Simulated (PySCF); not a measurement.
## PBE0 beside CCSD(T) along the sixth-period p block: bonds to Pb

PBE0 and CCSD(T) in PySCF with def2-SVP on every atom (core potentials on Tl, Pb, Bi, At), for the lowest determinant that a PBE0 search found; no spin–orbit coupling.

```tsv
molecule	state (unpaired electrons)	PBE0 Re (Å)	PBE0 ωe (cm⁻¹)	PBE0 De (eV)	CCSD(T) Re (Å)	CCSD(T) ωe (cm⁻¹)	CCSD(T) De (eV)
TlPb	quartet (σ ↑, π ↑↑)	2.970	105	1.85	2.998	105	1.63
Pb2	triplet (π ↑↑)	2.891	141	2.14	?	?	?
BiPb	doublet (π ↑)	2.784	154	1.97	2.848	144	1.51
AtPb	doublet (π ↑)	2.903	140	2.75	2.940	137	2.36
```

(1) Estimate the CCSD(T) values of Pb2 by adding the mean shift from PBE0 to CCSD(T) of the other rows, and compare with the calculation.

(2) What are the mean differences of PBE0 from CCSD(T) over the whole series?

In a basis of this size CCSD(T) is itself not converged; it tends to give bonds that are too long and too weak.

Correlated steps freeze 8 core orbitals. UHF and ROHF references stand side by side, which adds small steps between rows. Correlated levels converge slowly with the basis: in double zeta they bind strong bonds too weakly, by up to about 1 eV, and carry superposition errors of some tenths. Spin–orbit coupling is left out, which matters for elements this heavy, above all for dissociation energies. States were picked by a PBE0 search and need not be the measured ground states.

## Answers

(1) The mean shifts are +4.3 pm, -4 cm⁻¹ and -0.36 eV, which give 2.934 Å, 137 cm⁻¹ and 1.78 eV. CCSD(T)/def2-SVP gives Re = 2.936 Å, ωe = 133 cm⁻¹, De = 1.74 eV.

(2) Re -4.3 pm, ωe +5 cm⁻¹, De +0.37 eV.
